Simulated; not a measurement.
Cost and result up the ladder for the cluster GeC₃ (4 atoms). Charge 0, multiplicity 1. Geometry: PBE-D4/def2-TZVP.

```tsv
atom	x (Å)	y (Å)	z (Å)
Ge1	0.093	-0.989	-0.944
C2	-0.048	0.462	0.433
C3	1.002	0.889	-0.299
C4	-1.047	-0.362	0.810
```

The program on 4 threads of Arm Neoverse V1 on a shared host. Times are rough, and most runs start from the orbitals of an earlier one. No level here is sound enough to serve as a yardstick. Binding counts from free atoms at the same level (Ge triplet, C triplet; other spins of the atoms weren't run), without zero-point energy or a counterpoise term.

LC-ωPBE has ω = 0.4 bohr⁻¹. Correlated methods freeze 12 core orbitals; core or outer-core shells of Ge are correlated, in sets that lack core-valence functions. Another isomer (singlet) lies 0.18 eV lower at PBE0-D4/def2-TZVP; other spin states weren't run for this one.

Correlated methods converge slowly with the basis.

```
                         level  functions  wall time  binding energy per atom (eV)                        remarks
PBE-D4/def2-TZVP (with forces)        141      1.2 s                          4.64  restricted SCF unstable in HF
             PBE0-D4/def2-TZVP        141      1.4 s                          4.41  restricted SCF unstable in HF
             LC-ωPBE/def2-TZVP        141      1.4 s                          4.22  restricted SCF unstable in HF
        CAM-B3LYP-D4/def2-TZVP        141      1.8 s                          4.25  restricted SCF unstable in HF
           r2SCAN-D4/def2-TZVP        141        2 s                          4.36  restricted SCF unstable in HF
            CCSD(T)/def2-TZVPP        141        6 s                          4.16        restricted SCF unstable
```
